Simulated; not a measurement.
Calculated with an electronic-structure code (gas phase, PBE0-D4/def2-TZVP geometries, no zero-point term in ΔE). CCSD(T)/CBS adds triple-zeta CCSD(T) − MP2 to the extrapolated MP2 energy (def2 sets, frozen cores). This one scheme is used for every species. Functionals use def2-TZVPP. B3LYP here is the variant with VWN-RPA as its local correlation; programs differ in this. HSE06 is defined as in plane-wave codes. One conformer a species, not always the lowest.

Consider the ligand exchange at a B–N bond: `BN(B)C` + `C=CCN[SiH3]` → `BN([SiH3])CC=C` + `BNC`.

`BN(B)C`:

Cartesian coordinates in Å:
```
B 0.425 1.379 0.427
N -0.041 0.131 -0.058
B -0.950 0.072 -1.148
C 0.407 -1.119 0.559
H 1.191 1.402 1.348
H 0.041 2.380 -0.096
H -1.326 -0.998 -1.535
H -1.317 1.087 -1.653
H -0.442 -1.682 0.949
H 1.092 -0.906 1.379
H 0.921 -1.746 -0.172
```

`C=CCN[SiH3]`:

Z-matrix (Å, degrees):
```
C
C 1 1.496
N 1 1.451 2 113.2
H 1 1.097 2 109.4 3 123.7
H 1 1.097 2 109.5 3 -120.3
C 2 1.325 1 124.2 3 -121.1
H 2 1.088 1 115.8 3 57.2
Si 3 1.717 1 123.8 2 -95.9
H 3 1.008 1 112.9 2 58.3
H 6 1.086 2 121.2 1 -1.1
H 6 1.084 2 121.9 1 179.2
H 8 1.495 3 115.4 1 65.3
H 8 1.485 3 107.4 1 -174.3
H 8 1.488 3 108.5 1 -54.2
```

`BN([SiH3])CC=C`:

Z-matrix (Å, degrees):
```
Si
N 1 1.757
H 1 1.485 2 111.9
H 1 1.487 2 108.1 3 119.2
H 1 1.480 2 108.3 3 -121.0
C 2 1.466 1 116.8 3 -78.2
B 2 1.396 1 121.6 3 99.9
C 6 1.495 2 112.1 1 62.0
H 6 1.094 2 107.6 1 -176.8
H 6 1.096 2 109.9 1 -59.8
H 7 1.200 2 119.3 1 -178.5
H 7 1.197 2 119.3 1 1.4
C 8 1.325 6 124.2 2 -120.7
H 8 1.088 6 115.7 2 58.4
H 13 1.086 8 121.3 6 -0.1
H 13 1.084 8 121.7 6 -179.8
```

`BNC`:

Z-matrix (Å, degrees):
```
C
N 1 1.444
H 1 1.090 2 109.0
H 1 1.094 2 111.6 3 119.5
H 1 1.094 2 111.6 3 -119.5
B 2 1.383 1 126.9 3 0.1
H 2 1.008 1 113.9 3 -179.9
H 6 1.197 2 118.8 1 180.0
H 6 1.199 2 118.9 1 -0.0
```

```csv
level,ΔE (kJ/mol),difference from CCSD(T)/CBS
LDA (SPW92),-61.2,-11.4
PBE-D4,-56.4,-6.6
revPBE-D4,-55.3,-5.5
BLYP-D4,-54.8,-5.0
B97M-V,-50.3,-0.5
PBE0-D4,-51.9,-2.1
B3LYP-D4,-51.5,-1.7
r2SCANh-D4,-51.2,-1.4
r2SCAN0-D4,-49.5,0.3
HSE06-D4,-51.9,-2.1
CAM-B3LYP-D4,-49.9,-0.1
ωB97X-V,-48.1,1.7
ωB97M-V,-50.2,-0.4
B2PLYP,-48.1,1.7
PBE-QIDH,-48.6,1.2
PBE,-53.1,-3.3
revPBE,-49.7,0.1
BLYP,-48.6,1.2
r2SCAN,-51.3,-1.5
PBE0,-48.9,0.9
B3LYP,-46.3,3.5
r2SCANh,-50.1,-0.3
r2SCAN0,-48.3,1.5
HSE06,-49.0,0.8
BHLYP,-41.9,7.9
CAM-B3LYP,-46.7,3.1
LC-ωPBE,-48.3,1.5
RPA@PBE/def2-TZVPP,-50.9,-1.1
HF/def2-SVP,-36.7,13.1
CCSD(T)/def2-SVP,-60.6,-10.8
HF/def2-TZVPP,-31.6,18.2
MP2/def2-TZVPP,-51.1,-1.3
SCS-MP2/def2-TZVPP,-48.3,1.5
CCSD/def2-TZVPP,-48.2,1.6
CCSD(T)/def2-TZVPP,-51.4,-1.6
HF/def2-QZVPP,-31.1,18.7
MP2/def2-QZVPP,-50.0,-0.2
SCS-MP2/def2-QZVPP,-47.1,2.7
MP2/CBS(def2),-49.5,0.3
CCSD/CBS(def2),-46.6,3.2
CCSD(T)/CBS,-49.8,0
```

Largest T1 diagnostic among the species: 0.012.

Leaving LDA and LC-ωPBE aside and taking each functional with its dispersion term where it has one, the values, not all of them listed here, spread over 9.8 kJ/mol, from PBE-D4 to BHLYP-D4. LDA lies −8.0 kJ/mol from PBE without D4. The D4 term adds −5.1 kJ/mol with B3LYP and −3.0 kJ/mol with PBE0; it sums over pairs of atoms, weighted by their polarisabilities, and B3LYP, whose exchange is more repulsive, gets the larger term. From r2SCAN to r2SCAN0 (25 % exact exchange), in def2-TZVPP and without D4, ΔE moves by +3.0 kJ/mol.

CCSD(T)/CBS has its own doubt, a few kJ/mol and more with outer-core shells, so smaller differences from it don't rank the levels.

Wall-clock times of runs on species here (9 to 16 atoms): revPBE-D4/def2-TZVPP single point (4 runs), 0.75 to 2.9 s each on 2 to 4 threads; BHLYP-D4/def2-TZVPP single point (4 runs), 0.85 to 4.3 s each on 2 to 4 threads; r2SCAN0-D4/def2-TZVPP single point (4 runs), 1.4 to 7.5 s each on 2 to 4 threads; wB97X-V/def2-TZVPP single point (4 runs), 2.5 to 11 s each on 2 to 4 threads; MP2/def2-QZVPP single point (3 runs), 4.6 to 49 s each on 4 threads; CCSD(T)/def2-TZVPP single point (4 runs), 5.5 s to 6.2 min each on 2 to 4 threads, plus one NVIDIA H100 GPU for one of the runs. They ran on various AMD EPYC and Arm Neoverse processors (where recorded). Some hosts and some GPUs were shared, so the times are rough. The program was a development build.
